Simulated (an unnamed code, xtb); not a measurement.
One start, two levels: Ge2Se3, start arrangement: planar ring, atoms in the order Ge-Se-Se-Se-Ge.

```xyz
5

Ge    -0.1067     1.4875    -1.3653
Se    -1.8589     0.7909     0.0817
Se    -1.0422    -0.9986     1.4158
Se     1.2148    -1.4081     0.7933
Ge     1.7930     0.1284    -0.9255
```
Charge 0, spin multiplicity 1.

With GFN2-xTB (xtb) the first stationary point (minimum) lies 5.85 kcal/mol below the start; the network of the start is kept, and the end is planar, 5 bonds (2 Ge with 2 neighbours, 3 Se with 2 neighbours); point group C2v.

Question: What does B3LYP (VWN5)-D3(BJ)/def2-TZVP, restricted in the unnamed code give from the same start?

Answer: The same connectivity: the first stationary point (minimum) lies 6.30 kcal/mol below the start; the network of the start is kept, and the end is planar, 5 bonds (2 Ge with 2 neighbours, 3 Se with 2 neighbours); point group C2v.
Distances (Å): Ge1–Se2 2.312, Ge1–Ge5 2.594, Se2–Se3 2.367, Se3–Se4 2.367, Se4–Ge5 2.312; angles (°): Se2–Ge1–Ge5 103.7, Ge1–Se2–Se3 115.1, Se2–Se3–Se4 102.4, Se3–Se4–Ge5 115.1, Ge1–Ge5–Se4 103.7. The multiplicity was held at 1; other spin states were not compared, and one may lie lower.
B3LYP (VWN5)-D3(BJ): Another start of this set ends 27.4 kcal/mol lower at this level ([Ge]1[Se][Ge]2=[Se@@]1[Se]2; C1). Bonds are judged by distance (1.2 times the sum of covalent radii, 1.32 for bridging hydrogen, 1.5 where pieces are held stiffly; atoms across a flat four-ring of two O, N, S or halogen bridges, and doubly bridged s-block atoms, are not joined).
